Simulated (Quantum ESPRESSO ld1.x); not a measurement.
The numbers below are computed, except where a source is named.
Input file for ld1.x (Quantum ESPRESSO 7.5):

```
 &input
    zed=86.0,
    iswitch=1,
    rel=0,
    lsd=1,
    dft='PZ',
    config='[Xe] 4f14 5d9 6s2 6p3 6d1',
    verbosity='high',
    prefix='ld1',
    max_out_wfc=37,
    file_charge='ld1.rho',
 /
```

Command: `OMP_NUM_THREADS=1 ld1.x < ld1.in > ld1.out`

It prints (banner and zero overlaps left out):

```
     Program LD1 v.7.5 starts

     --------------------------- All-electron run ----------------------------

     atomic number is 86.00
     dft =PZ   lsd =1 sic =0 latt =0  beta=0.20 tr2=1.0E-14
     Exchange-correlation= PZ
                           (   1   1   0   0   0   0   0)
     mesh =2009 r(mesh) = 100.44926 a.u. xmin = -7.00 dx = 0.00800
     1 Ry =  13.60569312 eV

     n l     nl                  e(Ry)          e(Ha)          e(eV)
     1 0     1S 1( 1.00)   -6412.577291728   -3206.288645864 -87247.5587587
     2 0     2S 1( 1.00)   -1096.222067101    -548.111033550 -14914.8610396
     2 1     2P 1( 3.00)   -1058.134332525    -529.067166262 -14396.6510112
     3 0     3S 1( 1.00)    -269.777143517    -134.888571759  -3670.5050263
     3 1     3P 1( 3.00)    -251.386258127    -125.693129063  -3420.2842834
     4 0     4S 1( 1.00)     -65.478687937     -32.739343968   -890.8829342
     4 1     4P 1( 3.00)     -57.235445504     -28.617722752   -778.7279073
     3 2     3D 1( 5.00)    -216.936405721    -108.468202861  -2951.5701634
     5 0     5S 1( 1.00)     -14.711362622      -7.355681311   -200.1582853
     5 1     5P 1( 3.00)     -11.729178639      -5.864589319   -159.5836051
     4 2     4D 1( 5.00)     -41.918474966     -20.959237483   -570.3299066
     4 3     4F 1( 7.00)     -20.924203890     -10.462101945   -284.6882970
     5 2     5D 1( 5.00)      -6.668600049      -3.334300025    -90.7309258
     6 0     6S 1( 1.00)      -3.631398036      -1.815699018    -49.4076873
     6 1     6P 1( 3.00)      -2.816652245      -1.408326122    -38.3225061
     6 2     6D 1( 1.00)      -1.628477976      -0.814238988    -22.1565716
     1 0     1S 2( 1.00)   -6412.569769216   -3206.284884608 -87247.4564097
     2 0     2S 2( 1.00)   -1096.205112173    -548.102556086 -14914.6303561
     2 1     2P 2( 3.00)   -1058.118051983    -529.059025991 -14396.4295032
     3 0     3S 2( 1.00)    -269.765226460    -134.882613230  -3670.3428865
     3 1     3P 2( 3.00)    -251.373948789    -125.686974395  -3420.1168063
     4 0     4S 2( 1.00)     -65.459012171     -32.729506086   -890.6152317
     4 1     4P 2( 3.00)     -57.214659990     -28.607329995   -778.4451060
     3 2     3D 2( 5.00)    -216.921943023    -108.460971511  -2951.3733884
     5 0     5S 2( 1.00)     -14.629271139      -7.314635570   -199.0413737
     5 1     5P 2( 3.00)     -11.644162868      -5.822081434   -158.4269067
     4 2     4D 2( 5.00)     -41.895467136     -20.947733568   -570.0168691
     4 3     4F 2( 7.00)     -20.899647492     -10.449823746   -284.3541901
     5 2     5D 2( 4.00)      -6.572147918      -3.286073959    -89.4186277
     6 0     6S 2( 1.00)      -3.442274057      -1.721137029    -46.8345245
     6 1     6P 2( 0.00)      -2.623500462      -1.311750231    -35.6945422
     6 2     6D 2( 0.00)      -1.464128265      -0.732064133    -19.9204799

     final scf error:  9.1E-15 reached in  28 iterations

     Etot =  -43713.445530 Ry,  -21856.722765 Ha, -594751.725231 eV
     Total magnetization:    5.00 Bohr mag.

     Ekin =   43700.460635 Ry,   21850.230317 Ha,  594575.056732 eV
     Encl = -103670.015319 Ry,  -51835.007660 Ha,-1410502.414487 eV
     Eh   =   17016.898840 Ry,    8508.449420 Ha,  231526.703527 eV
     Exc  =    -760.789686 Ry,    -380.394843 Ha,  -10351.071003 eV
```

Run on one thread of a shared host, so times are rough (Intel(R) Xeon(R) Processor @ 2.60GHz): 0.57 s of CPU time, 1.4 s wall, 28 iterations on 2009 mesh points.
